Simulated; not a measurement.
Polarisability of the radon ion Rn8+, [Xe] 4f14 5d10, at imaginary frequency. Calculated with a radial shooting solver on a logarithmic mesh with Libxc functionals: non-relativistic Kohn-Sham, LB94 model potential, spin-polarised, spherical densities, point nucleus; relativity is left out, which matters for an element this heavy. Response by self-consistent Sternheimer equations with the Hartree and adiabatic LDA kernel.

w (hartree)  alpha1(iw) (bohr^3)  alpha2(iw) (bohr^5)
0.00266                    1.465                2.067
0.0143                     1.465                2.067
0.0360                     1.465                2.067
0.0697                     1.464                2.066
0.118                      1.463                2.063
0.186                      1.459                2.058
0.280                      1.453                2.047
0.413                      1.439                2.023
0.605                      1.411                1.977
0.892                      1.353                1.889
1.35                       1.237                1.726
2.12                       1.017                1.452
3.59                      0.6712                1.037
6.94                      0.3042               0.5150
17.5                     0.08249               0.1216

Static values: alpha1 = 1.465 bohr^3 (0.2171 angstrom^3; uncoupled 2.226), alpha2 = 2.067 bohr^5, alpha3 = 4.579 bohr^7. C6 = 5.415, C8 = 39.42, triple-dipole C9 = 5.737 atomic units. One-pole (London) frequency 4 C6 / (3 alpha1^2) = 3.365 hartree, against 5.866 for minus the highest occupied eigenvalue.

Run time: the calculation behind this took 2.4 s of wall time on one thread (processor not recorded).
